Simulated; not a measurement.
Reactions of C2H3FGe (`FC#[C][GeH3]`).

Calculated with an electronic-structure code (gas phase, PBE0-D4/def2-TZVP geometries, no zero-point term in ΔE). CCSD(T)/CBS adds triple-zeta CCSD(T) − MP2 to the extrapolated MP2 energy (def2 sets, frozen cores). This one scheme is used for every species. Functionals use def2-TZVPP. B3LYP here is the variant with VWN-RPA as its local correlation; programs differ in this. Elements past krypton have def2 core potentials. For Ge, Te outer-core shells are correlated without core-valence functions, which leaves a few kJ/mol of doubt a bond. Scalar relativity is left out up to krypton. Each species was taken in one conformer, which may not be the lowest.

| reaction | B3LYP-D4 (kcal/mol) |
| --- | --- |
| `FC#[C][GeH3]` + `CC#CS` → `CC#C[S][GeH3]` + `C#CF` | -7.6 |
| `FC#[C][GeH3]` + BH₃ → `BC#CF` + GeH₄ | -13.4 |
| `FC#[C][GeH3]` + `BCBF` → `FB[CH2][GeH3]` + `BC#CF` | -6.9 |
| `FC#[C][GeH3]` + ethanol → `CC[O][GeH3]` + `C#CF` | -1.3 |
| `FC#[C][GeH3]` + `[GeH3][TeH]` → `[GeH3][Te][GeH3]` + `C#CF` | -12.0 |
| `FC#[C][GeH3]` + CH₃SH → `C[S][GeH3]` + `C#CF` | -5.8 |
| `FC#[C][GeH3]` + dimethylamine → `C[N](C)[GeH3]` + `C#CF` | 5.4 |

Q: Give the CCSD(T)/CBS values in the same order. (An estimate is asked.)

A: The calculation gave: -6.5, -10.3, -5.3, -0.1, -11.8, -5.0, 5.5 kcal/mol.

Largest T1 diagnostic: 0.014, for `BC#CF`.

Wall-clock times of runs on species here (4 to 13 atoms): PBE0-D4/def2-TZVPP single point (17 runs), 0.35 to 6.5 s each; PBE0-D4/def2-TZVP vibrational analysis (16 runs), 3.5 s to 3.4 min each. They ran on 2 to 4 threads of various AMD EPYC, Arm Neoverse and Intel Xeon processors (where recorded). Some hosts were shared, so the times are rough. The program was a development build.
